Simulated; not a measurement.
Results of a calculation; reference values are marked as such.
All-electron atom: U+ in [Xe] 4f14 5d10 5f3 6s1 6p6 7s2 6d1 (not the ground configuration).

Level of theory: scalar-relativistic Kohn-Sham, LDA (Slater exchange, Perdew-Wang correlation), spin-polarised, spherical densities, point nucleus; open shells are filled with parallel spins first (spin-orbit coupling, left out, can overturn this in heavy ions) (a radial shooting solver on a logarithmic mesh with Libxc functionals).

Energy parts (eV):
part                       energy
total                  -760918.82
kinetic                 895846.26
electron-nucleus      -1926590.40
Hartree                 282279.40
exchange-correlation    -12454.08

Orbitals (lengths in bohr, moments of r in powers of bohr):
orbital  occ.  eigenvalue (eV)   <1/r>       <r^4>
1s up       1        -116036.4   123.0   1.955e-07
1s down     1        -116036.4   123.0   1.955e-07
2s up       1        -21706.41   28.96  0.00002679
2s down     1        -21706.33   28.96  0.00002679
2p up       3        -18030.05   24.15  0.00002443
2p down     3        -18029.98   24.15  0.00002443
3s up       1        -5488.748   10.67   0.0009461
3s down     1        -5488.424   10.67   0.0009461
3p up       3        -4468.910   9.315    0.001130
3p down     3        -4468.578   9.315    0.001130
3d up       5        -3585.980   8.646   0.0008719
3d down     5        -3585.701   8.646   0.0008718
4s up       1        -1406.416   4.656     0.01916
4s down     1        -1406.127   4.656     0.01916
4p up       3        -1073.405   4.091     0.02667
4p down     3        -1073.126   4.091     0.02666
4d up       5        -739.1607   3.696     0.03355
4d down     5        -738.8559   3.696     0.03352
4f up       7        -384.6339   3.353     0.03879
4f down     7        -384.2437   3.353     0.03869
5s up       1        -322.2201   2.100      0.3463
5s down     1        -321.0606   2.104      0.3441
5p up       3        -219.1231   1.809      0.5742
5p down     3        -217.6397   1.814      0.5687
5d up       5        -111.0644   1.498       1.185
5d down     5        -109.1480   1.504       1.168
5f up       3         -14.8366  0.9542       11.08
5f down     0         -12.5022  0.9479       12.80
6s up       1         -59.5557  0.9091       7.851
6s down     0         -56.9611  0.9056       8.033
6p up       3         -33.9424  0.7327       18.07
6p down     3         -31.7093  0.7230       19.20
6d up       1         -10.5580  0.4772       111.0
6d down     0          -9.3142  0.4541       138.5
7s up       1         -11.0149  0.3588       273.3
7s down     1         -10.3360  0.3472       308.9

The highest occupied level is 7s down at -10.336 eV. The configuration is held as typed, so some empty levels lie below it. Spin moment in Bohr magnetons: 5. The density falls to 0.001 e/bohr^3 at r = 4.97 bohr. Summed over all electrons, <r^2> = 85.85 bohr^2, which gives a Langevin (diamagnetic) susceptibility term of -68 x 10^-6 cm^3/mol.

Timing: the calculation behind this needed 0.59 s (wall time) on one thread (processor not recorded).
